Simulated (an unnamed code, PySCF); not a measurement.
Gas-phase reaction R1 → P1, each structure at its B3LYP-D3(BJ)/def2-TZVP stationary point, reached from a drawn start; harmonic modes at that level show minima.
P1, C6H6 (SMILES C#CCCC#C) (charge 0, multiplicity 1):
```xyz
12

C     -2.2974     1.0329    -0.3450
C     -1.5442     0.1290    -0.1124
C     -0.6185    -0.9527     0.1887
C      0.7294    -0.4599     0.7630
C      1.5092     0.3175    -0.1885
C      2.1419     0.9473    -0.9893
H     -2.9626     1.8328    -0.5581
H     -1.0768    -1.6286     0.9157
H     -0.4303    -1.5367    -0.7155
H      1.3091    -1.3315     1.0786
H      0.5401     0.1384     1.6576
H      2.7000     1.5113    -1.6951
```
R1, C6H6 (SMILES c1ccccc1) (charge 0, multiplicity 1):
```tsv
atom	x (Å)	y (Å)	z (Å)
C	-0.7949	1.1404	0.0331
C	-1.3845	-0.1157	-0.0577
C	-0.5896	-1.2561	-0.0908
C	0.7949	-1.1404	-0.0331
C	1.3845	0.1157	0.0577
C	0.5896	1.2561	0.0908
H	-1.4138	2.0283	0.0589
H	-2.4624	-0.2057	-0.1026
H	-1.0486	-2.2340	-0.1615
H	1.4138	-2.0283	-0.0589
H	2.4624	0.2057	0.1026
H	1.0486	2.2340	0.1615
```

P less R. No zero-point or thermal terms. One arrangement of each flexible species, with no search for the lowest.

Correlated levels freeze the cores.

Programs: unnamed code (Gaussian basis) for Hartree–Fock, density functionals and correlated methods; PySCF for the D3/D4 terms. Each number belongs to the level named beside it.

PBE/def2-TZVPP gives 90.99 kcal/mol for the reaction energy.

Task: Predict the shift from PBE, with its sign, for: PBE-D3(BJ)/def2-TZVPP, r2SCAN/def2-TZVPP, B3LYP/def2-TZVPP, wB97M-V/def2-TZVPP, B2PLYP/def2-TZVPP, MP2/cc-pVQZ, CCSD(T)/cc-pVTZ.

Result: PBE-D3(BJ)/def2-TZVPP 1.10; r2SCAN/def2-TZVPP 2.05; B3LYP/def2-TZVPP -4.37; wB97M-V/def2-TZVPP -4.78; B2PLYP/def2-TZVPP -5.60; MP2/cc-pVQZ -4.60; CCSD(T)/cc-pVTZ -7.36 kcal/mol. 2 of 7 lie above PBE; the widest gap is to CCSD(T)/cc-pVTZ.

The unnamed code is an electronic-structure program.
